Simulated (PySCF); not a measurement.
**How methods differ on the ionisation energy of U⁵¹⁺**

U⁵¹⁺ [Kr] 4d5 (6S) → U⁵²⁺ [Kr] 4d4 (5D), as a difference of total energies. Computed with PySCF 2.14 in an uncontracted even-tempered set (18 s from 6.6 bohr⁻², ratio 2.5; 14 p from 8.6 bohr⁻², ratio 2.5; 8 d from 8.6 bohr⁻², ratio 2.5; 4 f from 39 bohr⁻², ratio 2.7; 3 g from 58 bohr⁻², ratio 2.7), with scalar relativity by spin-free X2C-1e. Correlated levels: outer shells: [Ar] 3d10 frozen; virtual orbitals above 40 to 60 times the deepest correlated orbital energy dropped. The calculations carry no spin-orbit coupling.

```
                method  ionisation energy (eV)
                   UHF                  2974.8
                   LDA                  2974.1
                   PBE                  2974.2
                  PBE0                  2974.9
                r2SCAN                  2975.7
    MP2 (outer shells)                  2974.7
SCS-MP2 (outer shells)                  2974.5
```

Spin-orbit coupling is strong in these open shells (close to jj coupling). The scalar numbers leave it out and a first-order estimate fails, so it can dominate the gap to the real levels.

Breit and QED terms and the two-electron picture change are absent.

For comparison: 2938 ± 4 eV (theoretical estimate listed by NIST; NIST Atomic Spectra Database, ionization energies).
